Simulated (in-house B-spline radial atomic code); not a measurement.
# Response and correlation of Mc85+

Closed shell [Ar] 3d10 4s2. Computed with an all-electron radial atomic-structure program (B-spline basis): Dirac-Hartree-Fock, relativistic RPA (time-dependent Dirac-Hartree-Fock) for the response and second-order many-body perturbation theory for correlation, no-pair Dirac-Coulomb Hamiltonian, finite nucleus.

The configuration is carried over from the isoelectronic series.

```
multipole (bohr³, bohr⁵, bohr⁷)   uncoupled  coupled RPA
                         dipole   0.0024138    0.0027531
                     quadrupole  3.2432e-05    3.346e-05
                       octupole   1.222e-06            ?
```

(1) What is the coupled octupole polarisability?

(2) Which subshells carry the dipole polarisability?

(3) What does the dipole shielding factor come to?

Dipole polarisability at imaginary frequency:

| u (Eh) | α(iu) (bohr³) |
| --- | --- |
| 0 | 0.002753 |
| 16 | 0.001206 |
| 39.9 | 0.0007327 |
| 79.8 | 0.0004382 |
| 120 | 0.0003108 |
| 160 | 0.0002411 |
| 239 | 0.0001621 |
| 319 | 0.0001159 |
| 399 | 8.646e-05 |
| 558 | 5.295e-05 |
| 798 | 2.975e-05 |
| 1200 | 1.471e-05 |
| 1600 | 8.771e-06 |
| 2390 | 4.178e-06 |
| 3990 | 1.579e-06 |
| 7980 | 4.106e-07 |

(4) What dispersion coefficients follow for two such ions (the dispersion part alone)?

Lowest J = 1 odd-parity excitations:

```tsv
energy (eV)	oscillator strength	leading channel	weight
203.57	0.101	4s1/2 → p1/2	1.0
1374.4	1.79	4s1/2 → p3/2	0.999
3635.8	0.262	4s1/2 → p1/2	1.0
4184	0.0144	4s1/2 → p3/2	1.0
4780.4	0.291	3d3/2 → p1/2	1.0
5347	0.0713	4s1/2 → p1/2	1.0
5399.1	0.23	3d5/2 → p3/2	0.999
5649.4	0.0177	4s1/2 → p3/2	1.0
```

Second-order correlation energy by the highest angular momentum of the excited pair (hartree): s -0.06284, p -0.3905, d -0.5516, f -0.6808, g -0.2032, h -0.08613, i -0.03851, k -0.01937.

(5) What is the second-order correlation energy at the partial-wave limit?

Results:

(1) 1.2586e-06 atomic units, +3 % against the uncoupled value.

(2) 4s1/2 93.9 %, 3d5/2 3.1 %, 3d3/2 1.9 %.

(3) The dipole shielding factor is 0.250, against the exact N/Z = 30/115 = 0.261 of the non-relativistic theorem.

(4) C6 = (3/π)∫α(iu)²du = 0.0001048 hartree·bohr⁶ and C8 = 1.255e-05 hartree·bohr⁸.

(5) The listed waves sum to -2.0329 hartree; extrapolating the increments as (l + 1/2)⁻⁴ gives -2.0725 hartree, -1.88 eV per electron.

Cost: the run behind this needed 3.2 s of wall time on one thread (processor not recorded).
